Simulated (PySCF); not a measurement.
Isomers of C6H13OPS.

All values: PBE0/pcSseg-1 (PySCF) at GFN2-xTB geometries, gas phase, one conformer each.

Question: Rank by the highest Hirshfeld charge on any atom, lowest value first.
A. `[CH3:1][C:2](=[O:3])[P@@H:4](=[S:5])[CH2:6][CH:7]([CH3:8])[CH3:9]` with C1–C2–P4–S5 73°, C2–P4–C6–C7 -167°, P4–C6–C7–C8 175°
B. `[CH3:1][O:2][CH2:3][P:4]1[CH2:5][CH2:6][S:7][CH2:8][CH2:9]1` with C1–O2–C3–P4 -67°, O2–C3–P4–C5 -67°, C3–P4–C5–C6 -162°, P4–C5–C6–S7 72°, C5–C6–S7–C8 -62°, C6–S7–C8–C9 62°
C. `[CH3:1][O:2][C@@H:3]1[CH2:4][CH2:5][CH2:6][P@:7]1([CH3:8])=[S:9]` with C1–O2–C3–C4 -163°, O2–C3–C4–C5 -76°, C3–C4–C5–C6 -53°, C4–C5–C6–P7 37°, C5–C6–P7–C8 -115°
D. `[CH3:1][S:2][CH2:3][P@@:4]1(=[O:5])[CH2:6][CH2:7][C@@H:8]1[CH3:9]` with C1–S2–C3–P4 57°, S2–C3–P4–O5 -93°, C3–P4–C6–C7 92°, P4–C6–C7–C8 17°, C6–C7–C8–C9 95°, C3–P4–C8–C7 -91°

Answer: B (+0.138 e), A (+0.307 e), C (+0.339 e), D (+0.425 e).

Question: Rank by the lowest IAO charge on any atom, lowest value first.
A. `[CH3:1][C:2](=[O:3])[P@@H:4](=[S:5])[CH2:6][CH:7]([CH3:8])[CH3:9]` with C1–C2–P4–S5 73°, C2–P4–C6–C7 -167°, P4–C6–C7–C8 175°
B. `[CH3:1][CH2:2][P:3]1(=[O:4])[CH2:5][CH2:6][S:7][CH2:8][CH2:9]1` with C1–C2–P3–O4 53°, C2–P3–C5–C6 173°, P3–C5–C6–S7 -69°, C5–C6–S7–C8 67°, C6–S7–C8–C9 -67°
C. `[CH3:1][O:2][CH2:3][P:4]1[CH2:5][CH2:6][S:7][CH2:8][CH2:9]1` with C1–O2–C3–P4 -67°, O2–C3–P4–C5 -67°, C3–P4–C5–C6 -162°, P4–C5–C6–S7 72°, C5–C6–S7–C8 -62°, C6–S7–C8–C9 62°
D. `[CH3:1][O:2][C@@H:3]1[CH2:4][CH2:5][CH2:6][P@:7]1([CH3:8])=[S:9]` with C1–O2–C3–C4 -163°, O2–C3–C4–C5 -76°, C3–C4–C5–C6 -53°, C4–C5–C6–P7 37°, C5–C6–P7–C8 -115°
E. `[CH3:1][S:2][CH2:3][P:4]1[CH2:5][CH2:6][O:7][CH2:8][CH2:9]1` with C1–S2–C3–P4 -67°, S2–C3–P4–C5 -74°, C3–P4–C5–C6 -155°, P4–C5–C6–O7 65°, C5–C6–O7–C8 -65°, C6–O7–C8–C9 66°
F. `[CH3:1][S:2][CH2:3][P@@:4]1(=[O:5])[CH2:6][CH2:7][C@@H:8]1[CH3:9]` with C1–S2–C3–P4 57°, S2–C3–P4–O5 -93°, C3–P4–C6–C7 92°, P4–C6–C7–C8 17°, C6–C7–C8–C9 95°, C3–P4–C8–C7 -91°

Answer: B (-0.937 e), F (-0.898 e), D (-0.652 e), A (-0.592 e), E (-0.523 e), C (-0.438 e).

Question: Rank by the highest IAO charge on any atom, lowest value first.
A. `[CH3:1][S:2][CH2:3][P:4]1[CH2:5][CH2:6][O:7][CH2:8][CH2:9]1` with C1–S2–C3–P4 -67°, S2–C3–P4–C5 -74°, C3–P4–C5–C6 -155°, P4–C5–C6–O7 65°, C5–C6–O7–C8 -65°, C6–O7–C8–C9 66°
B. `[CH3:1][S:2][CH2:3][P@@:4]1(=[O:5])[CH2:6][CH2:7][C@@H:8]1[CH3:9]` with C1–S2–C3–P4 57°, S2–C3–P4–O5 -93°, C3–P4–C6–C7 92°, P4–C6–C7–C8 17°, C6–C7–C8–C9 95°, C3–P4–C8–C7 -91°
C. `[CH3:1][O:2][CH2:3][P:4]1[CH2:5][CH2:6][S:7][CH2:8][CH2:9]1` with C1–O2–C3–P4 -67°, O2–C3–P4–C5 -67°, C3–P4–C5–C6 -162°, P4–C5–C6–S7 72°, C5–C6–S7–C8 -62°, C6–S7–C8–C9 62°
D. `[CH3:1][C:2](=[O:3])[P@@H:4](=[S:5])[CH2:6][CH:7]([CH3:8])[CH3:9]` with C1–C2–P4–S5 73°, C2–P4–C6–C7 -167°, P4–C6–C7–C8 175°
E. `[CH3:1][O:2][C@@H:3]1[CH2:4][CH2:5][CH2:6][P@:7]1([CH3:8])=[S:9]` with C1–O2–C3–C4 -163°, O2–C3–C4–C5 -76°, C3–C4–C5–C6 -53°, C4–C5–C6–P7 37°, C5–C6–P7–C8 -115°
F. `[CH3:1][CH2:2][P:3]1(=[O:4])[CH2:5][CH2:6][S:7][CH2:8][CH2:9]1` with C1–C2–P3–O4 53°, C2–P3–C5–C6 173°, P3–C5–C6–S7 -69°, C5–C6–S7–C8 67°, C6–S7–C8–C9 -67°

Answer: C (+0.431 e), A (+0.465 e), D (+0.873 e), E (+1.022 e), B (+1.464 e), F (+1.509 e).

All values together:

| SMILES | μ (D) | HOMO (eV) | LUMO (eV) | lowest IAO charge (e) | highest IAO charge (e) | lowest Hirshfeld charge (e) | highest Hirshfeld charge (e) |
| --- | --- | --- | --- | --- | --- | --- | --- |
| CC(=O)[P@@H](=S)CC(C)C | 3.70 | -6.56 | -1.56 | -0.592 (S) | +0.873 (P) | -0.298 (S) | +0.307 (P) |
| COCP1CCSCC1 | 1.63 | -6.38 | 0.71 | -0.438 (C) | +0.431 (P) | -0.144 (O) | +0.138 (P) |
| CCP1(=O)CCSCC1 | 3.06 | -6.56 | 0.99 | -0.937 (O) | +1.509 (P) | -0.400 (O) | +0.434 (P) |
| CO[C@@H]1CCC[P@]1(C)=S | 4.56 | -6.17 | 0.66 | -0.652 (C) | +1.022 (P) | -0.319 (S) | +0.339 (P) |
| CSC[P@@]1(=O)CC[C@@H]1C | 2.47 | -6.49 | 0.59 | -0.898 (O) | +1.464 (P) | -0.389 (O) | +0.425 (P) |
| CSCP1CCOCC1 | 1.41 | -6.29 | 0.73 | -0.523 (C) | +0.465 (P) | -0.148 (O) | +0.147 (P) |

Conformers: `[CH3:1][C:2](=[O:3])[P@@H:4](=[S:5])[CH2:6][CH:7]([CH3:8])[CH3:9]` with C1–C2–P4–S5 73°, C2–P4–C6–C7 -167°, P4–C6–C7–C8 175°; `[CH3:1][O:2][CH2:3][P:4]1[CH2:5][CH2:6][S:7][CH2:8][CH2:9]1` with C1–O2–C3–P4 -67°, O2–C3–P4–C5 -67°, C3–P4–C5–C6 -162°, P4–C5–C6–S7 72°, C5–C6–S7–C8 -62°, C6–S7–C8–C9 62°; `[CH3:1][CH2:2][P:3]1(=[O:4])[CH2:5][CH2:6][S:7][CH2:8][CH2:9]1` with C1–C2–P3–O4 53°, C2–P3–C5–C6 173°, P3–C5–C6–S7 -69°, C5–C6–S7–C8 67°, C6–S7–C8–C9 -67°; `[CH3:1][O:2][C@@H:3]1[CH2:4][CH2:5][CH2:6][P@:7]1([CH3:8])=[S:9]` with C1–O2–C3–C4 -163°, O2–C3–C4–C5 -76°, C3–C4–C5–C6 -53°, C4–C5–C6–P7 37°, C5–C6–P7–C8 -115°; `[CH3:1][S:2][CH2:3][P@@:4]1(=[O:5])[CH2:6][CH2:7][C@@H:8]1[CH3:9]` with C1–S2–C3–P4 57°, S2–C3–P4–O5 -93°, C3–P4–C6–C7 92°, P4–C6–C7–C8 17°, C6–C7–C8–C9 95°, C3–P4–C8–C7 -91°; `[CH3:1][S:2][CH2:3][P:4]1[CH2:5][CH2:6][O:7][CH2:8][CH2:9]1` with C1–S2–C3–P4 -67°, S2–C3–P4–C5 -74°, C3–P4–C5–C6 -155°, P4–C5–C6–O7 65°, C5–C6–O7–C8 -65°, C6–O7–C8–C9 66°.

Timing: 6 timed runs behind this (PBE0/pcSseg-1 NMR shielding; inputs of 22 atoms) took 49 s to 2.6 min of wall time each (median 67 s), on one thread of Arm Neoverse N1 or Arm Neoverse V2 (where recorded). Some hosts were shared with other jobs, which can slow a run.
